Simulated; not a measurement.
## Reading a saddle point

A first-order saddle point of CH₁₀FNSi, closed shell, PBE0-D4/def2-TZVP, with one imaginary mode of 679i cm⁻¹:

```
14
angstrom
Si -0.6658 -0.2836 -0.5700
H 0.8601 -1.2400 -0.0205
H -1.0224 -1.6338 -1.0719
H -1.9889 0.4400 -0.7506
C 0.5425 0.8372 -1.4409
H 0.2037 0.0181 1.6897
N -0.7928 -0.0950 1.3135
H 1.3472 -0.7960 0.7036
F 1.6836 -0.1767 1.6537
H 0.0354 1.5088 -2.1358
H 1.2957 0.2490 -1.9681
H 1.0744 1.4363 -0.6964
H -1.3990 0.6783 1.5680
H -1.1739 -0.9424 1.7255
```

Basis: def2-TZVPP and def2-QZVPP; cores frozen in the correlated methods. Extrapolation: Hartree–Fock as exp(−7.88 √X), correlation as X^−2.97.

Task: Which contacts change along the imaginary mode, and what lies on either side? (A judgement: the text doesn't fix the answer.)

Result: Computed: The step is CH₆Si ([CH3][SiH3]) + NH₃ + HF → CH₇NSi ([CH3][SiH2][NH2]) + HF + H₂, with the molecules in contact on both sides. Shortening one way: Si1–N7, H2–H8, H6–F9; lengthening the same way: Si1–H2, H6–N7, H8–F9.
```
  pair  one side (Å)  saddle (Å)  other side (Å)
Si1–N7          3.81        1.90            1.76
 H2–H8          3.28        0.98            0.75
 H6–F9          3.13        1.49            0.96
Si1–H2          1.49        1.88            4.04
 H6–N7          1.01        1.07            1.65
 H8–F9          0.97        1.18            2.48
```

Task: Which side is lower, and how far does the saddle lie above each? (Judge from chemistry; the value comes from the calculation.)

Result: The calculation gives: The side with Si1–N7, H2–H8, H6–F9 short is lower by 0.121 eV; the saddle lies 1.702 eV above it and 1.582 eV above the other (CCSD(T) at an estimated basis limit (MP2 extrapolated from triple and quadruple zeta, plus CCSD(T) − MP2 in triple zeta); electronic energies).

The T1 diagnostic stays at or below 0.012.

Labels in which every atom is bracketed show which atoms are joined, not bond orders.

For scale, one of the runs: CCSD(T)/def2-TZVPP, 275 basis functions, launched by `dft run in.yaml --threads 8 --pin off --events-out ev --progress --plain --max-ram 19148MiB`. The run took 120 s on 8 CPU threads of an Arm Neoverse V2 (shared host), with 7.7 GiB of host memory at its peak.
